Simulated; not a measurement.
Values are calculated unless marked as measured or tabulated.
All-electron atom: Mn in [Ar] 3d5 4s2. Level of theory: Dirac Kohn-Sham, LDA (Slater exchange, Perdew-Wang correlation), spin-unpolarised, spherical densities, point nucleus; open shells are shared between the two j in proportion to 2j + 1; speed of light set to 116.481 atomic units (0.85 times the physical value, a model run) (a radial shooting solver on a logarithmic mesh with Libxc functionals).

Normalised radial functions P(r) = r R(r) (large component), r in bohr:

```
   r/bohr * 4s1/2 (the largest magnitude, 0.619, reaches the edge; | marks zero)
 0.002636                             |*
 0.003459                             |*
 0.004541                             |*
  0.00596                             | *
 0.007823                             | *
  0.01019                             |  *
  0.01337                             |  *
  0.01755                             |   *
  0.02304                             |   *
  0.03024                             |   *
  0.03969                             |   *
   0.0521                             |  *
  0.06838                             |*
  0.08975                            *|
   0.1178                         *   |
   0.1534                      *      |
   0.2014                      *      |
   0.2643                        *    |
   0.3469                             |*
   0.4554                             |       *
   0.5977                             |           *
   0.7845                             |         *
     1.03                             |*
    1.352                  *          |
    1.774       *                     |
    2.329  *                          |
    3.032    *                        |
     3.98          *                  |
    5.224                  *          |
    6.857                         *   |
    9.001                            *|
```

4s1/2: eigenvalue -5.315 eV, 3 radial nodes at r = 0.0788, 0.333, 1.05 bohr, <r> = 3.06 bohr, 90 % of the charge inside 4.67 bohr.

Cost: the calculation behind this took 0.1 s on one thread (processor not recorded).
